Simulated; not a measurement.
Calculated with an electronic-structure code (gas phase, PBE0-D4/def2-TZVP geometries, no zero-point term in ΔE). CBS: MP2 limit from def2 TZ/QZ plus the TZ coupled-cluster correction, frozen cores. Functionals use def2-TZVPP. One conformer a species, not always the lowest.

`C#CC[SiH2]C` → `C#C[SiH2]CC`  (isomerisation)

| level | ΔE (kJ/mol) | difference from CCSD(T)/CBS |
| --- | --- | --- |
| r2SCAN-D4 | -2.5 | 6.8 |
| PBE0-D4 | -0.3 | 9.0 |
| ωB97X-V | -4.7 | 4.6 |
| ωB97M-V | -4.4 | 4.9 |
| B2PLYP | -7.4 | 1.9 |
| PBE | -0.6 | 8.7 |
| r2SCAN | -2.7 | 6.6 |
| HF/def2-TZVPP | -11.0 | -1.7 |
| MP2/def2-TZVPP | -8.2 | 1.1 |
| SCS-MP2/def2-TZVPP | -11.6 | -2.3 |
| CCSD(T)/def2-TZVPP | -9.9 | -0.6 |
| HF/def2-QZVPP | -11.0 | -1.7 |
| MP2/def2-QZVPP | -7.9 | 1.4 |
| SCS-MP2/def2-QZVPP | -11.3 | -2.0 |
| HF/CBS(def2) | -11.0 | -1.7 |
| MP2/CBS(def2) | -7.6 | 1.7 |
| CCSD(T)/CBS | -9.3 | 0 |

Largest T1 diagnostic among the species: 0.011.

CCSD(T)/CBS has its own doubt, a few kJ/mol and more with outer-core shells, so smaller differences from it don't rank the levels.

Wall-clock times of runs on species here (13 atoms): PBE0-D4/def2-TZVPP single point (2 runs), 3.1 s each; CCSD(T)/def2-TZVPP single point (2 runs), 2.7 to 3.2 min each. They ran on 4 threads of Arm Neoverse V1 or Arm Neoverse V2. The hosts were shared with other jobs. The program was a development build.
